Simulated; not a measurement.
Consider the atomization: `CC(C)B(N)C(C)C` → B• + 6 C• + 16 H• + N•.

Program: an electronic-structure code. Geometries: PBE0-D4/def2-TZVP. ΔE: electronic, gas phase. CCSD(T)/CBS adds triple-zeta CCSD(T) − MP2 to the extrapolated MP2 energy (def2 sets, frozen cores). This one scheme is used for every species, atoms too. For atomizations the MP2-based limit and the directly extrapolated one differ by several kJ/mol either way, and by 10 to 25 for some Ge, Se and Sn compounds, so smaller differences from it don't rank the levels. Functionals use def2-TZVPP. B3LYP here is the variant with VWN-RPA as its local correlation; programs differ in this. HSE06 is defined as in plane-wave codes. No spin–orbit coupling; open shells (•) take unrestricted orbitals. Spin–orbit coupling would lower the free atoms: a little for B, C. Each species was taken in one conformer, which may not be the lowest.

| level | ΔE (eV) | difference from CCSD(T)/CBS |
| --- | --- | --- |
| BLYP-D4 | 98.72 | -0.19 |
| B3LYP-D4 | 99.29 | 0.38 |
| HSE06-D4 | 99.80 | 0.89 |
| BHLYP-D4 | 97.18 | -1.73 |
| CAM-B3LYP-D4 | 99.68 | 0.77 |
| ωB97M-V | 99.40 | 0.49 |
| PBE-QIDH | 98.92 | 0.01 |
| r2SCANh | 98.74 | -0.17 |
| HF/CBS(def2) | 74.88 | -24.03 |
| CCSD/CBS(def2) | 97.75 | -1.16 |
| CCSD(T)/CBS | 98.91 | 0 |

Largest T1 diagnostic among the species: 0.014.

From PBE to PBE0 (25 % exact exchange), in def2-TZVPP and without D4, ΔE moves by −1.00 eV: exact exchange takes away binding that semilocal exchange gives to molecules. In def2-TZVPP, CCSD(T) changes the Hartree–Fock value by +22.05 eV (the triples alone add +1.16 eV) and MP2 changes it by +23.01 eV; breaking electron pairs costs correlation energy, which Hartree–Fock lacks. At CCSD(T), def2-SVP lies −3.71 eV from the extrapolated value and def2-TZVPP −2.07 eV: correlation converges slowly with the basis, and small sets miss more of it in the bonded molecule than in its fragments.

Wall times of runs on species here (24 atoms): PBE0-D4/def2-TZVPP single point, 3.4 s; CCSD(T)/def2-SVP single point, 4 s; B3LYP-D4/def2-TZVPP single point, 4.3 s; CAM-B3LYP-D4/def2-TZVPP single point, 4.9 s; wB97M-V/def2-TZVPP single point, 8 s; PBE0-D4/def2-TZVP relaxation, 28 s. They ran on one NVIDIA H100 GPU, with 4 threads of AMD EPYC 7R13. The hosts and some GPUs were shared, and the program was a development build.
